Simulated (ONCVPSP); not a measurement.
## Pseudopotential generation for Pr (Z = 59): ONCV, LDA (Perdew-Wang 92), scalar-relativistic.

- Element: praseodymium (Pr)
- Generator: ONCVPSP 4.0.1
- Type: optimised norm-conserving Vanderbilt (ONCV)
- Functional: LDA (Perdew-Wang 92)
- Relativity: scalar-relativistic
- Frozen core: [Kr] 4d10
- Valence charge: 13
- Reference configuration: 4f3 5s2 5p6 (charge +2)
- Partial waves: 5s: rc 1.80 bohr, ncon 4, nbas 8, qcut 7 1/bohr, 2 projectors, debl 3.5 Ha; 5p: rc 2.05 bohr, ncon 4, nbas 9, qcut 7.5 1/bohr, 2 projectors, debl 3.6 Ha; d scattering state at 0.14 Ha: rc 2.20 bohr, ncon 3, nbas 6, qcut 3.7 1/bohr, 2 projectors, debl 2.2 Ha; 4f: rc 1.75 bohr, ncon 3, nbas 7, qcut 9.9 1/bohr, 2 projectors, debl 3.4 Ha
- Local potential: polynomial inside 1.20 bohr (lpopt 5, dvloc0 1 Ha)
- Core correction: none

All-electron outer shells of the reference configuration (LDA (PZ), scalar-relativistic, ld1.x):

```json
{"shell": "5p", "level (eV)": "-34.30", "outermost node (bohr)": "0.79", "outermost maximum (bohr)": "1.53"}
{"shell": "4f", "level (eV)": "-14.12", "outermost node (bohr)": "–", "outermost maximum (bohr)": "0.69"}
```

Task: Is a potential produced?

Result: No. ONCVPSP 4.0.1 stopped with "ERROR pspot: first pseudo wave function has node, program will stop": the optimised pseudo-wave of the first projector has a node, so the radial equation cannot be inverted for a potential. It happened in the s channel.

Run time: the ONCVPSP run behind this lasted 0.19 s of wall time on one thread (processor not recorded).
